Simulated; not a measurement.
Results of a calculation; reference values are marked as such.
All-electron atom: Np I in [Rn] 5f4 7s2 7p1 (not the ground configuration). Code: a radial shooting solver on a logarithmic mesh with Libxc functionals. Model: Dirac Kohn-Sham, PBE, spin-unpolarised, spherical densities, point nucleus; open shells are shared between the two j in proportion to 2j + 1.

Unscreened Slater integrals over Kohn-Sham orbitals (cm^-1). Large and small components are both included.

integral,value
"F0(7p3/2,7p3/2)",34634
"F2(7p3/2,7p3/2)",18703
"F0(7p3/2,7p1/2)",37095
"G2(7p3/2,7p1/2)",19029
"F0(7p3/2,7s1/2)",40195
"G1(7p3/2,7s1/2)",19962
"F0(7p3/2,5f7/2)",44914
"F2(7p3/2,5f7/2)",6971.7
"G2(7p3/2,5f7/2)",1780.1
"G4(7p3/2,5f7/2)",1574.8
"F0(7p1/2,7p1/2)",40378
"F0(7p1/2,7s1/2)",44804
"G1(7p1/2,7s1/2)",28200
"F0(7p1/2,5f7/2)",51841
"G4(7p1/2,5f7/2)",2267.9
"F0(7s1/2,7s1/2)",51684
"F0(7s1/2,5f7/2)",64952
"G3(7s1/2,5f7/2)",4613.0
"F0(5f7/2,5f7/2)",142530
"F2(5f7/2,5f7/2)",69473
"F4(5f7/2,5f7/2)",44831
"F6(5f7/2,5f7/2)",32713

The run behind this took 0.31 s of wall time on one thread (processor not recorded).
